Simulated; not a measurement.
Pa III, 89 electrons, occupied as [Rn] 5f1 6d1 7p1 (not the ground configuration).

Method: scalar-relativistic Kohn-Sham, r2SCAN, spin-unpolarised, spherical densities, finite nucleus; meta-GGA in the generalised Kohn-Sham scheme; Fermi nuclear charge, rms radius 5.6995 fm; computed with a radial shooting solver on a logarithmic mesh with Libxc functionals.

Energy parts (eV):
part                       energy
total                  -739955.66
kinetic                 865355.93
electron-nucleus      -1866945.74
Hartree                 274212.24
exchange-correlation    -12578.09

Orbitals (lengths in bohr, moments of r in powers of bohr; r(max) is where P^2 peaks; r(90%) holds 90 % of the orbital's charge):
orbital,occ.,eigenvalue (eV),<r>,r(max),r(90%)
1s,2,-113037.8,0.01388,0.008288,0.0257
2s,2,-21100.58,0.05826,0.04911,0.0910
2p,6,-17606.00,0.05413,0.04184,0.0885
3s,2,-5337.379,0.1502,0.1388,0.221
3p,6,-4360.822,0.1542,0.1413,0.231
3d,10,-3494.852,0.1403,0.1156,0.217
4s,2,-1373.965,0.3258,0.3096,0.466
4p,6,-1053.600,0.3502,0.3301,0.506
4d,10,-723.8069,0.3640,0.3335,0.538
4f,14,-373.0539,0.3623,0.2914,0.562
5s,2,-319.6112,0.6836,0.6473,0.964
5p,6,-221.3987,0.7677,0.7175,1.09
5d,10,-115.2303,0.9034,0.8131,1.32
6s,2,-65.4226,1.496,1.380,2.12
6p,6,-40.8710,1.798,1.628,2.57
5f,1,-20.6637,1.433,1.087,2.28
6d,1,-16.9155,2.609,2.196,3.88
7p,1,-11.4468,4.397,4.060,6.17

The highest occupied level is 7p at -11.447 eV. Summed over all electrons, <r^2> = 77.82 bohr^2, which gives a Langevin (diamagnetic) susceptibility term of -61.6 x 10^-6 cm^3/mol. The electron density at the nucleus is 6.295e+06 e/bohr^3 (large components only). The density falls to 0.001 e/bohr^3 at r = 4.91 bohr.

Run time: the run behind this took 0.12 s (wall time) on one thread (processor not recorded).
